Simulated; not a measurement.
Polarisability of the francium ion Fr7+, [Hg], at imaginary frequency. All-electron calculation, non-relativistic Kohn-Sham, LDA (Slater exchange, VWN5 correlation), spin-polarised, spherical densities, point nucleus; relativity is left out, which matters for an element this heavy. Program: a radial shooting solver on a logarithmic mesh with Libxc functionals. Response by self-consistent Sternheimer equations with the Hartree and adiabatic LDA kernel.

| w (hartree) | alpha1(iw) (bohr^3) | alpha2(iw) (bohr^5) |
|---|---|---|
| 0.00266 | 5.711 | 10.01 |
| 0.0143 | 5.709 | 10.01 |
| 0.0360 | 5.695 | 10.01 |
| 0.0697 | 5.650 | 9.988 |
| 0.118 | 5.538 | 9.940 |
| 0.186 | 5.307 | 9.831 |
| 0.280 | 4.887 | 9.607 |
| 0.413 | 4.240 | 9.173 |
| 0.605 | 3.420 | 8.387 |
| 0.892 | 2.582 | 7.098 |
| 1.35 | 1.867 | 5.319 |
| 2.12 | 1.285 | 3.398 |
| 3.59 | 0.7666 | 1.813 |
| 6.94 | 0.3311 | 0.7320 |
| 17.5 | 0.08664 | 0.1569 |

Static values: alpha1 = 5.711 bohr^3 (0.8463 angstrom^3; uncoupled 10.94), alpha2 = 10.01 bohr^5, alpha3 = 39.48 bohr^7. C6 = 22.11, C8 = 246.4, triple-dipole C9 = 81.86 atomic units. One-pole (London) frequency 4 C6 / (3 alpha1^2) = 0.904 hartree, against 3.421 for minus the highest occupied eigenvalue. The dipole shielding factor is 0.919, as the force sum rule N/Z = 0.920 demands.

Timing: the run behind this took 1.9 s of wall time on one thread (processor not recorded).
